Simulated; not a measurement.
Reaction (ligand exchange at the Si–N bond): `[SiH3]N[SiH]1CO1` + `SS` → `SS[SiH]1CO1` + `N[SiH3]`

Program: an electronic-structure code. Geometries: PBE0-D4/def2-TZVP. ΔE: electronic, gas phase. CCSD(T)/CBS is the MP2 limit (def2-TZVPP, def2-QZVPP) plus CCSD(T) − MP2 in def2-TZVPP, frozen cores. This one scheme is used for every species. DFT in def2-TZVPP. B3LYP here is the variant with VWN-RPA as its local correlation; programs differ in this. One conformer a species, not always the lowest.

```json
{"level": "r2SCAN-D4", "ΔE (kJ/mol)": "9.4", "difference from CCSD(T)/CBS": "-4.9"}
{"level": "PBE0-D4", "ΔE (kJ/mol)": "7.4", "difference from CCSD(T)/CBS": "-6.9"}
{"level": "ωB97M-V", "ΔE (kJ/mol)": "14.9", "difference from CCSD(T)/CBS": "0.6"}
{"level": "B2PLYP", "ΔE (kJ/mol)": "15.7", "difference from CCSD(T)/CBS": "1.4"}
{"level": "r2SCAN", "ΔE (kJ/mol)": "9.7", "difference from CCSD(T)/CBS": "-4.6"}
{"level": "PBE0", "ΔE (kJ/mol)": "9.5", "difference from CCSD(T)/CBS": "-4.8"}
{"level": "B3LYP", "ΔE (kJ/mol)": "16.5", "difference from CCSD(T)/CBS": "2.2"}
{"level": "HF/def2-TZVPP", "ΔE (kJ/mol)": "30.1", "difference from CCSD(T)/CBS": "15.8"}
{"level": "MP2/def2-TZVPP", "ΔE (kJ/mol)": "12.9", "difference from CCSD(T)/CBS": "-1.4"}
{"level": "CCSD/def2-TZVPP", "ΔE (kJ/mol)": "20.6", "difference from CCSD(T)/CBS": "6.3"}
{"level": "HF/def2-QZVPP", "ΔE (kJ/mol)": "31.7", "difference from CCSD(T)/CBS": "17.4"}
{"level": "MP2/def2-QZVPP", "ΔE (kJ/mol)": "12.2", "difference from CCSD(T)/CBS": "-2.1"}
{"level": "SCS-MP2/def2-QZVPP", "ΔE (kJ/mol)": "16.9", "difference from CCSD(T)/CBS": "2.6"}
{"level": "HF/CBS(def2)", "ΔE (kJ/mol)": "32.0", "difference from CCSD(T)/CBS": "17.7"}
{"level": "MP2/CBS(def2)", "ΔE (kJ/mol)": "10.7", "difference from CCSD(T)/CBS": "-3.6"}
{"level": "CCSD/CBS(def2)", "ΔE (kJ/mol)": "18.3", "difference from CCSD(T)/CBS": "4.0"}
{"level": "CCSD(T)/CBS", "ΔE (kJ/mol)": "14.3", "difference from CCSD(T)/CBS": "0"}
```

Largest T1 diagnostic among the species: 0.014.

From PBE to PBE0 (25 % exact exchange), in def2-TZVPP and without D4, ΔE moves by +5.3 kJ/mol. The D4 term adds −4.0 kJ/mol with B3LYP and −2.1 kJ/mol with PBE0; it sums over pairs of atoms, weighted by their polarisabilities, and B3LYP, whose exchange is more repulsive, gets the larger term.

CCSD(T)/CBS has its own doubt, a few kJ/mol and more with outer-core shells, so smaller differences from it don't rank the levels.

Wall times of runs on species here (4 to 12 atoms): PBE0-D4/def2-TZVPP single point (4 runs), 0.6 to 4.3 s each on 2 to 4 threads; r2SCAN-D4/def2-TZVPP single point (4 runs), 1.2 to 6.5 s each on 2 to 4 threads; wB97M-V/def2-TZVPP single point (4 runs), 2.3 to 15 s each on 2 to 4 threads; MP2/def2-QZVPP single point (2 runs), 21 to 24 s each on 4 threads; PBE0-D4/def2-TZVP relaxation (4 runs), 4 to 49 s each on 2 to 4 threads; CCSD(T)/def2-TZVPP single point (4 runs), 2.1 s to 2.6 min each on 2 to 4 threads. The processor was Arm Neoverse V2 (where recorded). Some hosts were shared, so the times are rough. The program was a development build.
